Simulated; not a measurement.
Coupled-cluster diagnostics for ZrO2.

Geometry of the singlet (PBE0-D4/def2-TZVP):

```xyz
3

Zr   -0.799   -0.740    0.409
O     0.854   -0.184   -0.321
O    -0.055    0.925   -0.088
```

In the def2 sets Zr takes a core potential; there is no spin–orbit coupling. Correlated methods freeze 2 core orbitals; core or outer-core shells of Zr are correlated, in sets that lack core-valence functions. The structure holds 1 bond(s) between oxygen atoms. No other spin state of charge 0 was run. Another isomer (singlet) lies 4.28 eV lower at PBE0-D4/def2-TZVP; other spin states weren't run for this one.

(1) Estimate the CCSD(T) correlation energy, the shares of MP2 and (T), T1 and the reference's ⟨S²⟩ for: charge 0, singlet, own geometry in def2-TZVPP; and the rough time on 4 threads of INTEL XEON PLATINUM 8581C on a shared host.

Answers

(1) 
```
                          state       basis  correlation (eV)  MP2 share (%)  (T) share (%)     T1  ⟨S²⟩ (pure)  wall time                  remarks
charge 0, singlet, own geometry  def2-TZVPP           -23.131           96.0            5.5  0.033  0.00 (0.00)      3.4 s  restricted SCF unstable
```
Customary marks for T1 are 0.02 (closed shells), 0.045 (open shells) and about 0.05 (3d metals). T1 exceeds 0.02 in 1 of 1 rows and 0.045 in 0; the higher it lies, the less the single-reference result can be trusted.

The CCSD(T)/def2-TZVPP single point behind this (3 atoms in its input) took 3.4 s on 4 threads of Intel Xeon Platinum 8581C. The command was `dft run in.yaml --threads 4 --pin off --events-out ev --progress --plain --max-ram 3916MiB`. The machine was shared, and the program was a development build.
